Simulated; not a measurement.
Reaction (redistribution): `CO[SiH](F)N=C=O` + `N#[C][GeH]([F])[Cl]` → `CO[SiH](F)C#N` + `O=C=[N][GeH]([F])[Cl]`

Computed with an electronic-structure code on PBE0-D4/def2-TZVP structures; ΔE is electronic, products minus reactants. CCSD(T)/CBS is the MP2 limit (def2-TZVPP, def2-QZVPP) plus CCSD(T) − MP2 in def2-TZVPP, frozen cores. DFT in def2-TZVPP. B3LYP here is the variant with VWN-RPA as its local correlation; programs differ in this. HSE06 is defined as in plane-wave codes. For Ge outer-core shells are correlated without core-valence functions, which leaves a few kJ/mol of doubt a bond. Scalar relativity is left out up to krypton. One conformer a species, not always the lowest.

```json
{"level": "B3LYP-D4", "ΔE (kJ/mol)": "25.1", "difference from CCSD(T)/CBS": "1.6"}
{"level": "HSE06-D4", "ΔE (kJ/mol)": "24.7", "difference from CCSD(T)/CBS": "1.2"}
{"level": "PBE-QIDH", "ΔE (kJ/mol)": "25.1", "difference from CCSD(T)/CBS": "1.6"}
{"level": "r2SCAN0", "ΔE (kJ/mol)": "26.2", "difference from CCSD(T)/CBS": "2.7"}
{"level": "CCSD(T)/def2-SVP", "ΔE (kJ/mol)": "21.1", "difference from CCSD(T)/CBS": "-2.4"}
{"level": "MP2/def2-TZVPP", "ΔE (kJ/mol)": "24.1", "difference from CCSD(T)/CBS": "0.6"}
{"level": "SCS-MP2/def2-TZVPP", "ΔE (kJ/mol)": "23.9", "difference from CCSD(T)/CBS": "0.4"}
{"level": "HF/def2-QZVPP", "ΔE (kJ/mol)": "25.6", "difference from CCSD(T)/CBS": "2.1"}
{"level": "SCS-MP2/def2-QZVPP", "ΔE (kJ/mol)": "23.4", "difference from CCSD(T)/CBS": "-0.1"}
{"level": "HF/CBS(def2)", "ΔE (kJ/mol)": "25.5", "difference from CCSD(T)/CBS": "2.0"}
{"level": "CCSD(T)/CBS", "ΔE (kJ/mol)": "23.5", "difference from CCSD(T)/CBS": "0"}
```

Largest T1 diagnostic among the species: 0.014.

Leaving LDA and LC-ωPBE aside and taking each functional with its dispersion term where it has one, the values, not all of them listed here, spread over 4.8 kJ/mol, from revPBE-D4 to BHLYP-D4. LDA lies +3.5 kJ/mol from PBE without D4.

CCSD(T)/CBS has its own doubt, a few kJ/mol and more with outer-core shells, so smaller differences from it don't rank the levels.

Wall times of runs on species here (6 to 11 atoms): revPBE-D4/def2-TZVPP single point (4 runs), 1.5 to 13 s each on 2 to 4 threads, plus one NVIDIA H100 GPU for one of the runs; CCSD(T)/def2-TZVPP single point (4 runs), 12 s to 3.6 min each on 2 to 4 threads, plus one NVIDIA H100 GPU for one of the runs. They ran on AMD EPYC 7R13 or Arm Neoverse V1 (where recorded). Some hosts and some GPUs were shared, so the times are rough. The program was a development build.
